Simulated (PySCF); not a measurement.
NICS in isomers of C4H3F3N2S2.

NICS is the negative of the GIAO shielding at a point without a nucleus: at the ring centre (0) and 1 Å above and below it (1); zz is the component along the ring normal. Level: GIAO PBE0/pcSseg-1 (PySCF, non-relativistic, gas phase) on the GFN2-xTB geometries, one conformer each. Atom numbers follow the mapped SMILES.

Task: Order these rings by mean NICS(1)zz, lowest (most negative) first (ppm).
A. ring C3–S4–N5–N6–C7 in `[CH3:1][S:2][c:3]1[s:4][n:5][n:6][c:7]1[C:8]([F:9])([F:10])[F:11]`
B. ring C3–N4–N5–C6–S11 in `[CH3:1][S:2][c:3]1[n:4][n:5][c:6]([C:7]([F:8])([F:9])[F:10])[s:11]1`
C. ring C2–N3–S4–N5–C6 in `[CH3:1][c:2]1[n:3][s:4][n:5][c:6]1[S:7][C:8]([F:9])([F:10])[F:11]`

Result: C (-29.6), A (-27.2), B (-23.7).

```json
{"SMILES": "Cc1nsnc1SC(F)(F)F", "ring": "5-membered ring with 2 N and S; formal bonds all aromatic", "NICS(0)": "-12.9", "NICS(1)": "-12.1", "NICS(1)zz": "-29.6", "HOMA": "–", "rms pucker (Å)": "0.00", "ring atoms with four or more neighbours": "0"}
{"SMILES": "CSc1snnc1C(F)(F)F", "ring": "5-membered ring with 2 N and S; formal bonds all aromatic", "NICS(0)": "-10.9", "NICS(1)": "-12.1", "NICS(1)zz": "-27.2", "HOMA": "–", "rms pucker (Å)": "0.00", "ring atoms with four or more neighbours": "0"}
{"SMILES": "CSc1nnc(C(F)(F)F)s1", "ring": "5-membered ring with 2 N and S; formal bonds all aromatic", "NICS(0)": "-11.1", "NICS(1)": "-11.2", "NICS(1)zz": "-23.7", "HOMA": "0.70", "rms pucker (Å)": "0.00", "ring atoms with four or more neighbours": "0"}
```

NICS(0) gives another order. The isotropic NICS(1) ties some rings at the printed digit and otherwise keeps the order. HOMA uses Krygowski's 1993 parameters; it is left out where a ring has a four-coordinate atom, a triple bond, no multiple bond or a kind of bond without parameters. NICS(1) and NICS(1)zz are means over the two faces.

Timing: 3 timed runs behind this (PBE0/pcSseg-1 NMR shielding; inputs of 14 atoms) took 39 s to 1.9 min of wall time each, on one thread of Arm Neoverse V1 (where recorded). Some hosts were shared with other jobs.
